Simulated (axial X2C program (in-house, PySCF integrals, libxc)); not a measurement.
What spin–orbit coupling does to DsS⁺

Computed with an in-house all-electron X2C program for linear molecules (integrals from PySCF). Spin-free means the one-electron spin-free X2C Hamiltonian; two-component (2c) means X2C with spin–orbit coupling and atomic mean-field two-electron Coulomb and Gaunt terms, so the difference of the two also holds small scalar two-electron terms. Basis: Ds dyall-cv3z [14s16p12d9f4g], S dyall-av3z [9s8p3d2f] (cores contracted in-house); Gaussian nuclei, density fitting, unrestricted open shells. Masses: Ds 281 u (mass number), S 31.972 u.

Spin-free state: M_S = 3/2, Λ = 2 (beyond evenly filled blocks: π+α, π-α, δ+α, δ+β, δ-α); fragments Ds+ + S.

| level | Re (Å) | ωe (cm⁻¹) | De (eV) | μ (D) |
| --- | --- | --- | --- | --- |
| r2SCAN | 2.107 | 556.1 | 4.627 | 1.78 |

Dipoles are positive if S is the positive end and refer to the centre of mass.

Two-component determinant lowest at the distance of the search:

Ω = 5/2 (⟨Sz⟩ = 0.53, ⟨Lz⟩ = 1.97 at r2SCAN); fragments Ds+ + S.

| level | Re (Å) | ωe (cm⁻¹) | De (eV) | μ (D) |
| --- | --- | --- | --- | --- |
| r2SCAN | 2.087 | 564.5 | 4.247 | 1.94 |

From the two tables, how do the constants change at the r2SCAN level (2c against spin-free)?

At the r2SCAN level Re falls by 0.020 Å and ωe increases by 8.4 cm⁻¹; De is not compared, since the atomic limits differ or miss part of their spin–orbit lowering. The two determinants differ in configuration, so these shifts compare two states and are not the spin–orbit effect on one state.

The state is one determinant whose occupation by symmetry is held fixed; it was picked as the lowest of a PBE0 search that is not exhaustive. De is counted from the lowest determinant-based energies of the atoms at the same level, without counterpoise correction. Density functionals use the spin component along the axis (collinear). A 2c atom that is not at its ground J level misses part of its spin–orbit lowering, and De is too large by that part (0.04 eV or less for light atoms). This holds for r2SCAN. PBE0 can misorder states that lie within some tenths of an eV, so this need not be the ground state of the molecule. The nearest other spin-free determinant of the search, M_S = 1/2, Λ = 1, lies 0.23 eV up at the distance of the search. Without a current term, density functionals place determinants with orbital angular momentum somewhat too high. At some level and bond length an empty orbital lies below a filled one.

Run times: of two timed runs behind this (inputs of 2 atoms), the shorter took 18 s of wall time and the longer 20 s, on one thread of Arm Neoverse N1. The hosts were shared with other jobs, which can slow a run.
